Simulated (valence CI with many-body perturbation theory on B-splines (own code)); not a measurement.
# Energy levels of Pa XXVIII

Level of theory: relativistic CI+MBPT: four valence electrons over a frozen Dirac-Fock core [Kr] 4d10 4f14, a basis of 11 s, 11 p, 10 d, 8 f, 5 g, 2 h functions for each j, with the one-electron correlation potential Σ1 (screened to all orders), the two-electron term Σ2, the three-electron term Σ3, Breit, model QED; selected single and double excitations, second order for the rest, scaled by the run's own slope (own B-spline code, finite nucleus).

The last digits are not significant, and no measured levels were compared; by estimate large intervals hold to a few tenths of a per cent, small ones and those within an open d or f shell to about a per cent. The list stops below the first excitations out of the core.

Levels 1 to 7 of 7, with energies above the lowest level, (5s^2 5p1/2^2) J=0. "Leading %" is the weight of the configuration and term that name the level; weights of strongly mixed levels are sums over their largest components and can fall short. In the jj column 3d3/2^4 stands for four electrons in 3d with j = 3/2. Lifetimes count E1, E2, E3, M1 and M2 decay at the calculated energies, and are blank where another channel may lead or the interval is too uncertain; long ones can be off by a factor of two.

| No. | Configuration | Term | J | E (cm⁻¹) | Leading % | g | Lifetime | Second component | Leading jj |
| --- | --- | --- | --- | --- | --- | --- | --- | --- | --- |
| 1 | 5s2 5p2 | 3P | 0 | 0 | 70 |  |  | 30 % 5s2 5p2 1S | 5s^2 5p1/2^2 (99 %) |
| 2 | 5s2 5p2 | 3P | 1 | 494040 | 100 | 1.499 | 693 ns |  | 5s^2 5p1/2 5p3/2 (100 %) |
| 3 | 5s2 5p2 | 1D | 2 | 514500 | 64 | 1.178 | 6.90 μs | 36 % 5s2 5p2 3P | 5s^2 5p1/2 5p3/2 (99 %) |
| 4 | 5s 5p3 | 3P° | 2 | 1008900 | 46 | 1.561 | 61.9 ps | 30 % 5s 5p3 5S° | 5s 5p1/2^2 5p3/2 (97 %) |
| 5 | 5s2 5p2 | 3P | 2 | 1024700 | 63 | 1.318 | 357 ns | 36 % 5s2 5p2 1D | 5s^2 5p3/2^2 (99 %) |
| 6 | 5s2 5p2 | 1S | 0 | 1069200 | 69 |  | 288 ns | 30 % 5s2 5p2 3P | 5s^2 5p3/2^2 (99 %) |
| 7 | 5s 5p3 | 3D° | 1 | 1076200 | 35 | 1.083 | 3.71 ps | 26 % 5s 5p3 1P° | 5s 5p1/2^2 5p3/2 (95 %) |

The ionisation energy to 5s2 5p 2P°_1/2 of the next ion comes out as 866.62 eV (NIST: 880 ± 40 eV (theoretical)). All 7 levels together are meant to be complete up to 1180700 cm⁻¹.

The run behind this needed 96 s of wall time on one thread of Arm Neoverse V2. The host was shared, so the time is rough.
